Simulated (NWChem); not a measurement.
System: InH5O; SMILES of its parts O.[InH3]

NWChem input:

```
start job
memory heap 200 mb stack 900 mb global 1100 mb
geometry units angstroms noautoz
  In    -0.042986    -0.387042     0.019150
  H      1.588242    -0.383629    -0.634897
  H     -0.227021    -0.413200     1.766767
  H     -1.400705    -0.752754    -1.011548
  O     -0.133153     2.058135    -0.019140
  H      0.751340     2.350513    -0.313834
  H     -0.179068     2.335648     0.916559
end
basis spherical
  * library 3-21g
end
dft
  xc pbe0
  iterations 150
  mulliken
end
task dft energy
```

All runs use the structure optimised with PBE-D3(BJ)/def2-SVP (def2 core potentials past Kr).

Task: What results follow from this input? (PBE0/3-21G, non-relativistic.) Quantities: basis functions; energy (Ha); highest occupied level (eV); orbital gap (eV); dipole (D).

Result: 
```yaml
number_of_basis_functions: 50
energy (Ha): -5794.51
highest occupied level (eV): -7.41
orbital gap (eV): 6.95
dipole (D): 4.03
```
